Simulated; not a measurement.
Reaction (isomerisation): `BN[SiH2]C` → `CB[SiH2]N`

Computed with an electronic-structure code on PBE0-D4/def2-TZVP structures; ΔE is electronic, products minus reactants. CBS: MP2 limit from def2 TZ/QZ plus the TZ coupled-cluster correction, frozen cores. This one scheme is used for every species. DFT in def2-TZVPP. One conformer a species, not always the lowest.

```json
{"level": "BLYP-D4", "ΔE (kcal/mol)": "38.7", "difference from CCSD(T)/CBS": "-0.4"}
{"level": "B97M-V", "ΔE (kcal/mol)": "36.7", "difference from CCSD(T)/CBS": "-2.4"}
{"level": "r2SCANh-D4", "ΔE (kcal/mol)": "38.3", "difference from CCSD(T)/CBS": "-0.8"}
{"level": "BHLYP-D4", "ΔE (kcal/mol)": "39.8", "difference from CCSD(T)/CBS": "0.7"}
{"level": "ωB97M-V", "ΔE (kcal/mol)": "39.7", "difference from CCSD(T)/CBS": "0.6"}
{"level": "PBE0", "ΔE (kcal/mol)": "36.9", "difference from CCSD(T)/CBS": "-2.2"}
{"level": "CAM-B3LYP", "ΔE (kcal/mol)": "39.5", "difference from CCSD(T)/CBS": "0.4"}
{"level": "LC-ωPBE", "ΔE (kcal/mol)": "37.5", "difference from CCSD(T)/CBS": "-1.6"}
{"level": "CCSD(T)/def2-TZVPP", "ΔE (kcal/mol)": "39.6", "difference from CCSD(T)/CBS": "0.5"}
{"level": "MP2/CBS(def2)", "ΔE (kcal/mol)": "40.8", "difference from CCSD(T)/CBS": "1.7"}
{"level": "CCSD(T)/CBS", "ΔE (kcal/mol)": "39.1", "difference from CCSD(T)/CBS": "0"}
```

Largest T1 diagnostic among the species: 0.012.

At CCSD(T), def2-SVP lies +3.0 kcal/mol from the extrapolated value and def2-TZVPP +0.5 kcal/mol. From BLYP to BHLYP (50 % exact exchange), in def2-TZVPP and without D4, ΔE moves by +1.5 kcal/mol.

CCSD(T)/CBS has its own doubt, a few kJ/mol and more with outer-core shells, so smaller differences from it don't rank the levels.

Wall-clock times of runs on species here (12 atoms): BLYP-D4/def2-TZVPP single point (2 runs), 2.8 to 3.6 s each on 2 threads; PBE0-D4/def2-TZVPP single point (2 runs), 4.1 to 5 s each on 2 threads; wB97M-V/def2-TZVPP single point (2 runs), 15 to 17 s each on 2 threads; CCSD(T)/def2-TZVPP single point (2 runs), 3.9 s to 9.4 min each on 2 threads, plus one NVIDIA H100 GPU for one of the runs. The processor was Arm Neoverse V2 (where recorded). Some hosts and some GPUs were shared with other jobs. The program was a development build.
